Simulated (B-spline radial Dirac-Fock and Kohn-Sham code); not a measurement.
# Md: scattering cross sections and density moments

System: neutral mendelevium, 1s2 2s2 2p6 3s2 3p6 3d10 4s2 4p6 4d10 4f14 5s2 5p6 5d10 5f11 6s2 6p6 6d2 7s2 (an excited configuration).

Level of theory: relativistic Hartree-Fock (Dirac-Fock) wave functions, averaged over the configuration; a radial B-spline solver.

* Sum of ⟨r⟩: 59.84 bohr
* Sum of ⟨r²⟩: 93.66 bohr²
* Sum of ⟨1/r⟩: 938.40 per bohr
* Langevin diamagnetic susceptibility: -74.2 × 10⁻⁶ cm³/mol
* Lamb shielding (α²/3)Σ⟨1/r⟩: 16660 ppm

Coherent scattering is the Thomson cross section weighted by f₀², without anomalous dispersion; incoherent scattering is Klein-Nishina weighted by S. The Lamb formula is the non-relativistic shielding expression. Electron correlation is left out.

| hν (keV) | coherent (b) | incoherent (b) | incoherent per electron (b) |
| --- | --- | --- | --- |
| 1 | 6520 | 1.606 | 0.0159 |
| 2 | 5971 | 4.068 | 0.0403 |
| 8.0478 | 3180 | 15.45 | 0.153 |
| 20 | 1334 | 27.90 | 0.276 |
| 30 | 793.9 | 33.16 | 0.328 |
| 50 | 386.3 | 38.41 | 0.380 |
| 100 | 128.2 | 40.74 | 0.403 |
| 1000 | 1.978 | 21.04 | 0.208 |

Incoherent scattering overtakes coherent scattering between 100 and 1000 keV.

Values without a named source are computed, but for edge energies of neutral atoms, which are taken from tables.
